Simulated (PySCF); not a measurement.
**C4H12Cl4S2Si: core ionisation energies**

Species: trans-Si(SMe2)2Cl4, C₄H₁₂Cl₄S₂Si.
Cartesian coordinates in Å at the PBE0-D3(BJ)/def2-SVP level; atoms count from 1:
```xyz
23
C4H12Cl4S2Si angstrom
Si    -0.0053   -0.0053    0.0002
S     -0.2318    0.0084    2.4135
C     -1.4042   -1.3067    2.7879
C     -1.2599    1.4405    2.7813
H     -2.2570   -1.2420    2.0978
H     -1.7165   -1.1957    3.8352
H     -0.8791   -2.2572    2.6430
H     -2.1125    1.4639    2.0882
H     -1.5871    1.3658    3.8274
H     -0.6385    2.3309    2.6373
S      0.2181   -0.0475   -2.4139
C      1.3028   -1.4415   -2.7654
C      1.3353    1.3089   -2.8085
H      2.1582   -1.4201   -2.0759
H      1.6210   -1.3688   -3.8143
H      0.7175   -2.3534   -2.6046
H      2.1878    1.2918   -2.1150
H      1.6570    1.1932   -3.8525
H      0.7717    2.2396   -2.6824
Cl     2.1536   -0.0824    0.2458
Cl    -2.1636    0.0796   -0.2470
Cl     0.0770    2.1663   -0.0143
Cl    -0.0872   -2.1786    0.0145
```

Method: delta-SCF UKS SCAN, pcX-2 on the ionised atom, pcseg-1 elsewhere, spin-free X2C in PySCF 2.14.0. Vertical ΔSCF values, vacuum level as zero.

Question: List the computed XPS lines with their assignment.

Answer: 
```csv
atom(s),environment,level,binding energy (eV),2p1/2 (eV),count
Cl20/Cl21/Cl22/Cl23,chlorine bonded to Si,Cl 1s,2827.13,–,4
S2/S11,sulfur bonded to 2 C and Si,S 1s,2478.29,–,2
Si1,silicon bonded to 4 Cl and 2 S,Si 1s,1849.00,–,1
C3/C4/C12/C13,carbon bonded to S and 3 H,C 1s,291.58,–,4
Cl20/Cl21/Cl22/Cl23,chlorine bonded to Si,Cl 2p3/2,204.56,206.21,4
Si1,silicon bonded to 4 Cl and 2 S,Si 2p3/2,108.62,109.25,1
```

Question: Which effective nuclear charge Zeff reproduces each element's mean 1s value in the hydrogen-like formula E = 13.606 eV × Zeff²?

Answer: C (Z = 6): mean 291.6 eV, Zeff = 4.63, Z − Zeff = 1.37; Si (Z = 14): mean 1849.0 eV, Zeff = 11.66, Z − Zeff = 2.34; S (Z = 16): mean 2478.3 eV, Zeff = 13.50, Z − Zeff = 2.50; Cl (Z = 17): mean 2827.1 eV, Zeff = 14.41, Z − Zeff = 2.59. Means run over the listed sites, weighted by atom count.

Question: Express the binding energy of Si 1s of Si1 in atomic units and per mole.

Answer: 1849.00 eV = 67.9495 Eh = 178401 kJ/mol.

One atom of each set of topologically equivalent atoms was ionised and stands for the set; in this conformer not all members are related by symmetry, and their own values weren't computed. Not every level is listed. 2p3/2 and 2p1/2 are the ΔSCF energy of one spin-free 2p hole plus the eigenvalues of a spin–orbit and ligand-field matrix of the shell. 2p1/2 minus 2p3/2 (ligand field included): Si 0.63 eV, Cl 1.65 eV. Isolated species at its PBE0-D3(BJ)/def2-SVP geometry, gas phase.

The run took 74 s wall, 3.0 min CPU on an Intel Xeon 6975P-C with 2 threads, no GPU (shared host), and the process peaked at 1.6 GiB of memory.
